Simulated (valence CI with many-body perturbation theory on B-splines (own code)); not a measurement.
## Run record, Lv⁹⁴⁺

Computed by configuration interaction combined with many-body perturbation theory (CI+MBPT): four valence electrons over a frozen Dirac-Fock core [Ar], radial functions for each j: 5 s, 5 p, 4 d, 4 f, with the one-electron correlation potential Σ1 (screened to all orders), the two-electron term Σ2, the three-electron term Σ3, Breit, model QED; selected single and double excitations, second order for the rest, scaled by the run's own slope (own B-spline code, finite nucleus).

Command, and the settings that its task file holds:

```sh
python run_cv.py task.json out
```

```
atom Lv  Z=116  mass_number=293  rms_radius_fm=6.1226
core [Ar]
valence 3d4
avg = 1
basis = S
breit = 1
cap = 20000
capref = 1200
cscale = 1
de = 0.0
dress = 0
eps = 2e-08
extrap = 1
h = 0.27
hh = 1
l2 = 3
lcore = 6
maxit = 60
n2 = 5
natural = 1
nlev = 30
nno = [2, 2, 2, 2, 0]
nroot = 26
nsp = [3, 3, 2, 2, 0]
pt2 = 1
qed = 1
rpa = 1
s1 = 1
s2 = 1
s3 = 1
screen = 1
tol = 2e-05
whole = 1
```

It took 12 s on 1 thread of Arm Neoverse V1, on a shared host.

Log. The first blocks belong to the next ion, which gives the ionisation energy. Fields: 2J, parity (1 odd), roots, reference size, generating configurations, candidates as configurations/state functions, variational space P, stored matrix elements, Davidson steps; e2 is the range of second-order energies in hartree. The first line gives the box (bohr), its intervals, the orbitals and the steps of their self-consistent field. Window is the range of levels sought, series limit the energy at which the first omitted orbital would enter, core excitation an estimate of the first excitation out of the core, left out the lowest levels not solved, and shifts from estimates the range by which levels moved from their first estimate, all in cm⁻¹.

```
rmax 1.2 intervals 53 orbitals 31 references ['3d4', '3d3 4s', '3d3 4p'] scf 2 t 0.7
2J=3 par=0 roots 2 ref 27 generators 2 cand 485/1164 P 421/1024 nnz 0 it 0
2J=3 par=0 roots 2 ref 27 generators 3 cand 80/167 P 448/1100 nnz 0 it 0
   second order: generators 3 cand 53/91 e2 -0.00000 -0.00000
reference levels 556, estimated 5, window 3616444 1/cm; series limit 81409955, core excitation 4520555
2J=0 par=0 roots 1 ref 17 generators 1 cand 10/11 P 238/291 nnz 0 it 0
2J=0 par=0 roots 1 ref 17 generators 2 cand 478/972 P 306/486 nnz 0 it 0
   second order: generators 3 cand 647/1306 e2 -0.00001 -0.00001
left out: unestimated 9403299, estimated 4651915, shifts from estimates 0 to 0
operators 1.0
```

The Davidson iterations converged.

The last digits are not significant, and no measured levels were compared; by estimate large intervals hold to a few tenths of a per cent, small ones and those within an open d or f shell to about a per cent. The list stops below the first excitations out of the core. Only levels of the ground parity were solved; by the run's estimate the other parity begins above the list, which can be wrong where configurations are misplaced. The start configuration was taken from a lighter ion of the sequence.

```
Valence energy                            : -2317.231 hartree
Ionisation energy                         : 15386 eV
Reference configurations for the orbitals : 3d4, 3d3 4s, 3d3 4p
Radial orbitals                           : 31
Box radius                                : 1.206 bohr
Largest variational space                 : 486
Lowest levels                             : (3d3/2^4) J=0 0.0 cm⁻¹
```

Levels are named by their leading jj configuration (3d3/2^4 stands for four electrons in 3d with j = 3/2), which in mixed levels can hold well under half, so a name can repeat and another be missing.
